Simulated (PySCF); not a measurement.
An unknown gives this computed stick spectrum. Method: PySCF, TDDFT CAM-B3LYP/def2-SVPD, vertical, gas phase, core orbitals frozen in the response. Geometries: GFN2-xTB, one conformer each.

```tsv
state	ν̃ (cm⁻¹)	f	main configurations (H = HOMO, L = LUMO)
S1	55760	0.0061	H-1→L (87%)
S2	57360	0.605	H→L (96%)
S3	59330	0.014	H→L+1 (56%), H→L+2 (34%)
S4	63070	0.044	H→L+2 (47%), H→L+1 (29%), H→L+4 (10%)
S5	65140	0.0056	H→L+4 (69%), H→L+5 (9%)
S6	66500	0.018	H-3→L (84%)
S7	66510	0.012	H→L+3 (67%), H-1→L+1 (14%)
S8	68070	0.0083	H-2→L (88%)
```

Triplets computed (Tamm–Dancoff): 4.37, 6.36, 7.22 eV.

Orbital energies (eV): HOMO-3 -10.41, HOMO-2 -10.33, HOMO-1 -9.93, HOMO -8.90, LUMO 0.95, LUMO+1 1.29, LUMO+2 1.59.

Question: Which candidate is it? All have the formula C5H11FSi.
A. `C/C=C(/F)[SiH2]CC`
B. `C([C@]1([SiH2]C1)CC)F`
C. `C[SiH](C)/C=C/CF`

Answer: C. Its S1, at 6.91 eV, is the highest among the candidates; the nearest of the others has S1 at 6.53 eV. S1 is HOMO-1→LUMO (87%). Löwdin shares by element: HOMO carbon 75% or more (atoms not listed hold the other 25%); LUMO carbon 64% or more, silicon 7% (atoms not listed hold the other 30%). At the same level the other candidates give, for their lowest levels:
- `C/C=C(/F)[SiH2]CC`: 6.53 eV (f 0.281); 6.94 eV (f 0.047); 7.05 eV (f 0.003); 7.36 eV (f 0.006); 7.62 eV (f 0.048); T1 4.08 eV; HOMO -8.46, LUMO 0.87 eV
- `CC[C@@]1(CF)C[SiH2]1`: 6.21 eV (f 0.233); 6.35 eV (f 0.010); 6.83 eV (f 0.054); 7.13 eV (f 0.003); 7.15 eV (f 0.009); T1 4.81 eV; HOMO -8.06, LUMO 0.93 eV

Shape of the structure used: `[CH3:1][SiH:2]([CH3:3])/[CH:4]=[CH:5]/[CH2:6][F:7]`: C1–Si2–C4–C5 120°, C4–C5–C6–F7 0°.

Without π bonds the low states are Rydberg-like; a valence basis with one diffuse set may place them up to an eV too high.

Cost: 3 timed runs behind this (TDDFT CAM-B3LYP/def2-SVPD; inputs of 18 atoms) took 91 s to 1.8 min of wall time each, on one thread of Arm Neoverse N1. The hosts were shared with other jobs.
